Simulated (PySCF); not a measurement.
Isomers of C9H13N, from PBE0-D3(BJ)/def2-SVP geometry optimisation, gas phase in PySCF. One conformer each, no zero-point energy, no frequencies.

Question: Which isomer lies lowest at this level?
A. `[CH3:1][CH2:2][c:3]1[cH:4][cH:5][cH:6][c:7]([CH3:8])[c:9]1[NH2:10]` with C1–C2–C3–C4 103°: A = 2000, B = 1155, C = 784.9 MHz, dipole 1.90 D
B. `CC(C)(C)C1=CC=NC=C1`: A = 2627, B = 949.3, C = 823.6 MHz, dipole 2.81 D
C. `[CH3:1][CH2:2][CH2:3][CH2:4][c:5]1[cH:6][cH:7][n:8][cH:9][cH:10]1` with C1–C2–C3–C4 180°, C2–C3–C4–C5 180°, C3–C4–C5–C6 -89° (4-butylpyridine): A = 3757, B = 557.1, C = 531.4 MHz, dipole 2.82 D
D. `c1(C)ccc(N(C)C)cc1`: A = 3443, B = 789.8, C = 650.8 MHz, dipole 1.71 D

Answer: A. That is `CCc1cccc(C)c1N`, 10.4 kcal/mol below the next.

```tsv
SMILES	mapped SMILES	E (Eh)	relative (kcal/mol)	relative (kJ/mol)	dipole (D)
CCc1cccc(C)c1N	[CH3:1][CH2:2][c:3]1[cH:4][cH:5][cH:6][c:7]([CH3:8])[c:9]1[NH2:10]	-404.80200	0.0	0.0	1.90
CCCCc1ccncc1	[CH3:1][CH2:2][CH2:3][CH2:4][c:5]1[cH:6][cH:7][n:8][cH:9][cH:10]1	-404.78541	10.4	43.5	2.82
CC(C)(C)c1ccncc1	[CH3:1][C:2]([CH3:3])([CH3:4])[c:5]1[cH:6][cH:7][n:8][cH:9][cH:10]1	-404.78535	10.4	43.7	2.81
Cc1ccc(N(C)C)cc1	[CH3:1][c:2]1[cH:3][cH:4][c:5]([N:6]([CH3:7])[CH3:8])[cH:9][cH:10]1	-404.77899	14.4	60.4	1.71
```

As drawn, the lowest has an N–H bond, which the highest lacks.

Time and hardware: 4 timed runs behind this (PBE0-D3(BJ)/def2-SVP geometry optimisation; inputs of 23 atoms) took 1.7 to 2.7 min of wall time each, on one thread (processor not recorded).
